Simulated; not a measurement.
Program: an electronic-structure code.

The input (input.yaml):

```yaml
crystal:
  periodic: [false, false, false]
  atoms:
    - { symbol: "N", position_ang: [-1.8489, -0.0952, -0.6453] }
    - { symbol: Si, position_ang: [-0.2699, -0.7797, -0.5383] }
    - { symbol: Al, position_ang: [0.5861, -0.7344, 1.6594] }
    - { symbol: Si, position_ang: [1.3717, 0.7225, -0.1] }
    - { symbol: F, position_ang: [0.7059, 2.2742, 0.0501] }
    - { symbol: H, position_ang: [-1.948, 0.4355, -1.5896] }
    - { symbol: H, position_ang: [-1.9255, 0.706, 0.0674] }
    - { symbol: H, position_ang: [0.0792, -1.8604, -1.4694] }
    - { symbol: H, position_ang: [0.6946, -1.2443, 3.2218] }
    - { symbol: H, position_ang: [2.6378, 0.5247, -0.653] }
basis:
  gaussian: { orbitals: def2-SVP }
hamiltonian:
  xc: pbe
neb:
  order_check: false
  images: 9
  f_tol: 0.03
  max_iterations: 8
  final_atoms:
    - { symbol: "N", position_ang: [-1.8489, -0.0952, -0.6453] }
    - { symbol: Si, position_ang: [-0.2699, -0.7797, -0.5383] }
    - { symbol: Al, position_ang: [0.5861, -0.7344, 1.6594] }
    - { symbol: Si, position_ang: [1.3717, 0.7225, -0.1] }
    - { symbol: F, position_ang: [0.7059, 2.2742, 0.0501] }
    - { symbol: H, position_ang: [-2.42252, -0.6294, -1.39946] }
    - { symbol: H, position_ang: [-2.38891, -0.33397, 0.25309] }
    - { symbol: H, position_ang: [0.0792, -1.8604, -1.4694] }
    - { symbol: H, position_ang: [0.6946, -1.2443, 3.2218] }
    - { symbol: H, position_ang: [2.6378, 0.5247, -0.653] }
  initial_path: idpp
  optimiser: quickmin
```

Launched with:

```bash
$ dft run input.yaml --threads 2 --pin off --max-ram 3072MiB --backend cpu --events-out ev --progress --plain --runs-dir out
```

Does this input run?

The program refused the input.

```
Error: YAML parse error: error: line 35 column 14: unknown variant `quickmin`, expected one of quadratic_models, fire, lbfgs
  --> <input>:35:14
   |
33 |     - { symbol: H, position_ang: [2.6378, 0.5247, -0.653] }
34 |   initial_path: idpp
35 |   optimiser: quickmin
   |              ^ unknown variant `quickmin`, expected one of quadratic_models, fire, lbfgs
```

Cost: the PBE/def2-SVP path search behind this (10 atoms in its input) lasted 0.02 s of wall time on 2 threads of Intel Xeon 6975P-C (Granite Rapids). The host was shared, so the time is rough. The program was a development build.
